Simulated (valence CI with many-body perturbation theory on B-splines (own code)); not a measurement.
Ac82+: magnetic and hyperfine properties of the levels

Computed by relativistic CI+MBPT: five valence electrons over a frozen Dirac-Fock core [He], radial functions for each j: 11 s, 11 p, 10 d, 8 f, 5 g, 2 h, with the one-electron correlation potential Σ1 (screened to all orders), the two-electron term Σ2, the three-electron term Σ3, Breit, model QED; selected single and double excitations, second order for the rest, scaled by the run's own slope (own B-spline code, finite nucleus).

The last digits are not significant, and no measured levels were compared; by estimate large intervals hold to a few tenths of a per cent, small ones and those within an open d or f shell to about a per cent. Among the levels kept, up to 8600 cm⁻¹ of a level comes from second order outside the variational space, and about a tenth of that is noise between levels of different J, which matters for small intervals.

A/g_I is the dipole constant over the nuclear g factor μ/I (μ in nuclear magnetons, uniformly magnetised nucleus), B/Q the quadrupole constant per barn. Both hold the static response of the core; the bare values leave it out. Large factors of s and p1/2 electrons are usually good to 5 to 10 %; those of open d and f shells near neutrality can be off by tens of per cent, and small factors of p3/2, d and f electrons come from cancelling terms and can be off by a factor of two or in sign, in half-filled shells by more. B is blank for J = 1/2, where it vanishes, and for nearly pure S terms. Energies count from the lowest level.

Levels are named by their leading jj configuration (3d3/2^4 stands for four electrons in 3d with j = 3/2), which in mixed levels can hold well under half, so a name can repeat and another be missing. Letters in brackets count levels of one name in rising energy.

```csv
Level,E (Ry),g,A/g_I (MHz),A/g_I bare,B/Q (MHz/b),B/Q bare
(2s^2 2p1/2^2 2p3/2) J=3/2,0.0,1.288,1520000,1550000,3080000,3080000
(2s^2 2p1/2 2p3/2^2) J=3/2,246.1,1.419,-2110000,-2060000,100000,100000
(2s^2 2p1/2 2p3/2^2) J=5/2,247.7,1.142,5180000,5190000,-7120,-7130
(2s^2 2p1/2 2p3/2^2) J=1/2,253.1,0.588,1.97e+07,1.97e+07,,
(2s 2p1/2^2 2p3/2^2) J=5/2,280.8,1.417,1.27e+07,1.26e+07,239000,240000
(2s 2p1/2^2 2p3/2^2) J=1/2,291.0,1.948,5.75e+07,5.69e+07,,
(2s 2p1/2^2 2p3/2^2) J=3/2,291.1,1.152,-9700000,-9530000,-203000,-203000
(2s^2 2p3/2^3) J=3/2,500.1,1.274,1550000,1580000,-3190000,-3200000
(2s 2p1/2 2p3/2^3) J=3/2 [a],529.8,1.578,1.28e+07,1.27e+07,-2440000,-2450000
(2s 2p1/2 2p3/2^3) J=5/2,533.0,1.265,1.64e+07,1.63e+07,-3370000,-3380000
(2s 2p1/2 2p3/2^3) J=1/2,539.8,1.316,-2.33e+07,-2.30e+07,,
(2s 2p1/2 2p3/2^3) J=3/2 [b],540.2,0.978,135000,222000,-1120000,-1120000
(2p1/2^2 2p3/2^3) J=3/2,578.4,1.281,1460000,1520000,-3120000,-3120000
(2s 2p3/2^4) J=1/2,788.1,1.888,5.79e+07,5.73e+07,,
(2p1/2 2p3/2^4) J=1/2,827.5,0.588,1.98e+07,1.98e+07,,
(2s^2 2p1/2^2 3s) J=1/2,931.4,1.975,1.66e+07,1.65e+07,,
(2s^2 2p1/2^2 3p1/2) J=1/2,942.0,0.633,5950000,5930000,,
(2s^2 2p1/2^2 3p3/2) J=3/2,1015.8,1.312,456000,468000,967000,968000
(2s^2 2p1/2^2 3d3/2) J=3/2,1024.0,0.775,264000,264000,175000,176000
(2s^2 2p1/2^2 3d5/2) J=5/2,1042.4,1.180,91500,91500,175000,176000
(2s^2 2p1/2 2p3/2 3s) J=3/2 [a],1179.6,1.637,2790000,2780000,2010000,2010000
(2s^2 2p1/2 2p3/2 3s) J=1/2,1180.5,1.279,-9590000,-9480000,,
(2s^2 2p1/2 2p3/2 3s) J=5/2,1180.9,1.283,8230000,8210000,3050000,3050000
(2s^2 2p1/2 2p3/2 3s) J=3/2 [b],1181.6,0.927,4760000,4790000,1750000,1750000
(2s^2 2p1/2 2p3/2 3p1/2) J=1/2,1189.9,1.720,-6040000,-5970000,,
(2s^2 2p1/2 2p3/2 3p1/2) J=3/2 [a],1190.3,1.106,3770000,3780000,619000,620000
(2s^2 2p1/2 2p3/2 3p1/2) J=5/2,1191.2,1.018,6100000,6100000,3040000,3040000
(2s^2 2p1/2 2p3/2 3p1/2) J=3/2 [b],1195.8,1.281,2370000,2400000,3090000,3100000
(2s 2p1/2^2 2p3/2 3s) J=5/2,1210.5,1.560,1.57e+07,1.56e+07,3110000,3110000
(2s 2p1/2^2 2p3/2 3s) J=3/2 [a],1213.3,1.391,1.76e+07,1.75e+07,1660000,1660000
(2s 2p1/2^2 2p3/2 3s) J=1/2,1219.7,0.819,-2.22e+07,-2.19e+07,,
(2s 2p1/2^2 2p3/2 3s) J=3/2 [b],1220.6,1.358,-5110000,-5000000,2220000,2220000
(2s 2p1/2^2 2p3/2 3p1/2) J=5/2,1221.8,1.295,1.36e+07,1.35e+07,3070000,3070000
(2s 2p1/2^2 2p3/2 3p1/2) J=3/2 [a],1221.9,1.622,1.76e+07,1.75e+07,2150000,2150000
(2s 2p1/2^2 2p3/2 3p1/2) J=1/2,1230.2,1.258,-1.87e+07,-1.84e+07,,
(2s 2p1/2^2 2p3/2 3p1/2) J=3/2 [b],1230.2,0.950,-6490000,-6370000,1710000,1710000
(2s^2 2p1/2 2p3/2 3p3/2) J=5/2 [a],1262.9,1.395,-1610000,-1580000,3340000,3340000
(2s^2 2p1/2 2p3/2 3p3/2) J=1/2 [a],1263.2,1.544,-5320000,-5280000,,
(2s^2 2p1/2 2p3/2 3p3/2) J=3/2 [a],1263.6,1.089,6590000,6580000,-1930000,-1930000
(2s^2 2p1/2 2p3/2 3p3/2) J=7/2,1264.0,1.197,3690000,3700000,4040000,4050000
```

Problem. Take the isotope of mass number 227, with I = 3/2, μ = 1.1 μN and Q = 1.74 b. What is the hyperfine structure of (2s 2p1/2^2 2p3/2^2) J=5/2?

Solution. From the table A = 9300000 MHz, B = 417000 MHz. Shifts from the centre of gravity in MHz: F = 1: -4.85e+07, F = 2: -3.03e+07, F = 3: -2550000, F = 4: 3.50e+07.

Time and hardware: the calculation behind this took 2.4 min of wall time on one thread of Arm Neoverse V1. The host was shared with other jobs, which can slow a run.
